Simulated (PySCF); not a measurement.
Job file and geometry (Å, from GFN2-xTB) of an NMR shielding run on `N#CB1OBOB(Br)O1`, CHB$_{3}$BrNO$_{3}$, GIAO PBE0/pcSseg-1 NMR shielding, non-relativistic, gas phase in PySCF; density fitting, a coarse starting grid and PySCF grid level 2 are the driver's defaults:

```
{"job": {"kind": "nmr", "xc": "PBE0", "basis": "pcSseg-1"}, "charge": 0, "multiplicity": 1}
N      3.305197    -1.522863     0.159648
C      2.276789    -1.022878     0.105179
B      0.890197    -0.354649     0.030689
O      0.769644     0.977511    -0.212097
B     -0.450887     1.573574    -0.277663
O     -1.565166     0.811969    -0.093956
B     -1.454509    -0.517533     0.147029
Br    -2.979644    -1.545714     0.394538
O     -0.233241    -1.110177     0.210666
H     -0.549495     2.715414    -0.486562
```

**Question.** What does the program print?

**Answer.** 
```
coarse grid: 51184 points
cycle   1  E = -2966.9151054941  dE =  5.748e-01  |g| = 1.213e+00  |ddm| = 3.285e+00
cycle   2  E = -2966.6707172281  dE =  2.444e-01  |g| = 1.568e+00  |ddm| = 1.349e+00
cycle   3  E = -2967.0766415977  dE = -4.059e-01  |g| = 3.593e-01  |ddm| = 9.635e-01
cycle   4  E = -2967.0943214138  dE = -1.768e-02  |g| = 2.037e-01  |ddm| = 2.629e-01
cycle   5  E = -2967.1029103123  dE = -8.589e-03  |g| = 2.439e-02  |ddm| = 1.167e-01
cycle   6  E = -2967.1030059856  dE = -9.567e-05  |g| = 5.711e-03  |ddm| = 2.075e-02
cycle   7  E = -2967.1030133439  dE = -7.358e-06  |g| = 2.529e-03  |ddm| = 6.392e-03
final grid: 107896 points
cycle   8  E = -2967.1030127517  dE =  1.556e-06  |g| = 3.825e-03  |ddm| = 4.361e-03
cycle   9  E = -2967.1030084960  dE =  4.256e-06  |g| = 6.138e-03  |ddm| = 6.463e-03
cycle  10  E = -2967.1030154937  dE = -6.998e-06  |g| = 3.978e-04  |ddm| = 3.861e-03
cycle  11  E = -2967.1030155213  dE = -2.753e-08  |g| = 2.854e-05  |ddm| = 2.644e-04
cycle  12  E = -2967.1030155214  dE = -1.369e-10  |g| = 1.420e-05  |ddm| = 2.249e-05
converged SCF energy = -2967.1030155214

GIAO shielding tensors (ppm)
atom      isotropic    diamagn.    paramagn.     s11        s22        s33       span
  0 N      -88.923     336.600    -425.524   -310.562   -249.545    293.338    603.900
  1 C       63.682     261.310    -197.628    -50.877    -45.890    287.812    338.689
  2 B       84.850     195.418    -110.569     72.058     86.079     96.412     24.354
  3 O      122.303     392.722    -270.419    -55.567     88.332    334.144    389.711
  4 B       74.338     194.223    -119.885     55.655     72.500     94.858     39.202
  5 O      112.617     391.576    -278.959    -63.720     92.094    309.477    373.197
  6 B       71.311     193.983    -122.673     47.714     81.679     84.539     36.824
  7 Br    2474.946    3124.262    -649.316   2155.714   2491.466   2777.658    621.944
  8 O      114.587     392.210    -277.623    -51.325     90.084    305.001    356.326
  9 H       27.230      28.571      -1.341     23.604     26.603     31.484      7.880
```

Relativistic effects, spin–orbit coupling among them, are left out; they matter for Br and for the light atoms bonded to it.

Size and cost of the density-fitted run: 182 basis functions, 19 s wall time on 1 thread of an x86-64 server CPU, shared host.
